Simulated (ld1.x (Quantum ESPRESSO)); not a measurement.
## Transferability test, PAW potential for Al

* Element: Al (Z = 13)
* Generator: ld1.x (Quantum ESPRESSO) 7.5
* Type: PAW
* Functional: PW91
* Relativity: scalar-relativistic
* Frozen core: [He]
* Valence charge: 11
* Reference configuration: 2s2 2p6 3s2 3p1
* Partial waves: 2s (bound): rcut 0.95, rcutus 1.30 bohr; 3s (bound): rcut 0.95, rcutus 1.30 bohr; 2p (bound): rcut 0.90, rcutus 0.95 bohr; 3p (bound): rcut 0.90, rcutus 0.95 bohr; 3d channel at 0.2 Ry: rc 1.00 bohr
* Local potential: the d channel
* Core correction: Bessel-smoothed model core, default radius (core density twice the valence density)
* Augmentation charge: BG, radius 0.80 bohr

Energies are relative to the spin-unpolarised reference configuration 2s2 2p6 3s2 3p1; without spin polarisation the order of configurations can differ from experiment.

Its overlap operator is not positive definite in a basis up to 400 Ry (lowest eigenvalue s -0.04), so the file is unfit for use: the generalised eigenproblem breaks down once the basis is large enough, and its test numbers describe a broken file.

| valence configuration | charge | ΔE all-electron (eV) | error AE − PS (meV) |
| --- | --- | --- | --- |
| 2s2 2p6 3s2 3p0 | +1 | 5.803 | +1.7 |
| 2s2 2p6 3s1 3p0 | +2 | 25.081 | +1.8 |
| 2s2 2p6 3s0 3p0 | +3 | 53.579 | +15 |
| 2s2 2p6 3s1 3p1 | +1 | 11.616 | +5.4 |
| 2s2 2p6 3s2 3p1.3 | -0.3 | -0.583 | 0.0 |
| 2s1 2p6 3s2 3p1 | +1 | 120.779 | +423 |
| 2s2 2p6 3s1 3p2 | 0 | 5.150 | +7.9 |

Levels in the configuration 2s2 2p6 3s0 3p0:

```tsv
level	all-electron (eV)	pseudo (eV)
2s	-142.744	-142.823
2p	-104.330	-104.417
```

The ghost test of this file was not conclusive.

Cost: the calculation behind this took 1.6 s of wall time on one thread (processor not recorded).
